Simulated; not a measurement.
Task: Coulomb parameter of the 5d shell of the platinum ion Pt2+ in the model configuration [Xe] 4f14 5d6.5 6p1.5, as a second difference U = [E(n + 0.5) + E(n - 0.5) - 2 E(n)] / (0.5)^2 with all orbitals relaxed. "Bare": the charge of the atom changes with n. "Screened": the 6p shell takes up the change at fixed total charge, which measures U(5d,5d) + U(6p,6p) - 2 U(5d,6p). Method: scalar-relativistic Kohn-Sham, PBE, spin-unpolarised, spherical densities, point nucleus; computed with a radial shooting solver on a logarithmic mesh with Libxc functionals. Estimate both.

Result: U(bare) = 12.570 eV, U(screened by 6p) = 2.392 eV, against the Slater integral F0(5d,5d) = 16.563 eV with frozen orbitals.

Run times: 5 timed runs behind this needed 0.18 s of wall time each, on one thread (processor not recorded).
